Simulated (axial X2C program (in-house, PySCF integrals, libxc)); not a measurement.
# Spin–orbit effects down a group: molecules with Na (ions), CCSD

Calculated with an in-house all-electron X2C program for linear molecules (integrals from PySCF), spin-free (one-electron X2C) or two-component (2c: spin–orbit coupling with atomic mean-field Coulomb and Gaunt terms, which also bring small scalar terms), in Dyall basis sets with cores contracted in-house; open shells are unrestricted.

Basis sets: Cs dyall-cv3z, Fr dyall-cv3z, H dyall-v3z, K dyall-cv3z, Li dyall-cv3z, Na dyall-cv3z, Rb dyall-cv3z. Frozen shells (counts by l): NaH⁺ Na 1s, H none, 9 electrons correlated; LiNa⁺ Na 1s, Li 1s, 9 electrons correlated; NaK⁺ K 2s1p, Na 2s1p, 9 electrons correlated; NaRb⁺ Rb 3s2p1d, Na 2s1p, 9 electrons correlated; NaCs⁺ Cs 4s3p2d, Na 2s1p, 9 electrons correlated; NaFr⁺ Fr 5s4p3d1f, Na 2s1p, 9 electrons correlated. Coupled cluster in natural virtuals with an MP2 remainder. Where the outer core of a metal is frozen, bonds come out longer and ionisation energies lower.

| molecule | spin-free state | Re (Å) | ωe (cm⁻¹) | De (eV) | 2c state | Re 2c (Å) | ωe 2c (cm⁻¹) | De 2c (eV) |
| --- | --- | --- | --- | --- | --- | --- | --- | --- |
| NaH⁺ | M_S = 1/2, Λ = 0 | 2.584 | 310.0 | 0.07 | Ω = 1/2 | 2.584 | 310.0 | 0.07 |
| LiNa⁺ | ? | ? | ? | ? | ? | ? | ? | ? |
| NaK⁺ | M_S = 1/2, Λ = 0 | 4.136 | 90.7 | 0.60 | Ω = 1/2 | 4.136 | 90.7 | 0.60 |
| NaRb⁺ | M_S = 1/2, Λ = 0 | 4.311 | 76.6 | 0.50 | Ω = 1/2 | 4.311 | 76.6 | 0.50 |
| NaCs⁺ | M_S = 1/2, Λ = 0 | 4.560 | 67.6 | 0.40 | Ω = 1/2 | 4.559 | 67.6 | 0.40 |
| NaFr⁺ | M_S = 1/2, Λ = 0 | 4.570 | 66.0 | 0.41 | Ω = 1/2 | 4.556 | 66.4 | 0.42 |

Question: Estimate the 2c Re and ωe of LiNa⁺ as the mean of its neighbours in the table.

Answer: Re ≈ 3.360 Å, ωe ≈ 200.3 cm⁻¹. The CCSD runs give the row below, so the estimate misses by -0.030 Å and 10.2 cm⁻¹.

```csv
molecule,spin-free state,Re (Å),ωe (cm⁻¹),De (eV),2c state,Re 2c (Å),ωe 2c (cm⁻¹),De 2c (eV)
LiNa⁺,"M_S = 1/2, Λ = 0",3.390,190.2,1.00,Ω = 1/2,3.390,190.2,1.00
```

Fragments in 2c: Na+ + H, Na+ + Li, K+ + Na, Rb+ + Na, Cs+ + Na, Fr+ + Na. Each entry is the lowest single determinant of a limited PBE0 search at one distance. De goes to single-determinant-based atoms at the same level (for ions the charge split of lowest energy) and is withheld (n/a) where an atom does not fit its ground term or J level. Main or longest-lived isotopes.

Cost: 12 timed runs behind this (inputs of 2 atoms) took 3.9 to 27 s of wall time each (median 11 s), on one thread of various Arm Neoverse and Intel Xeon processors. The hosts were shared, so the times are rough.
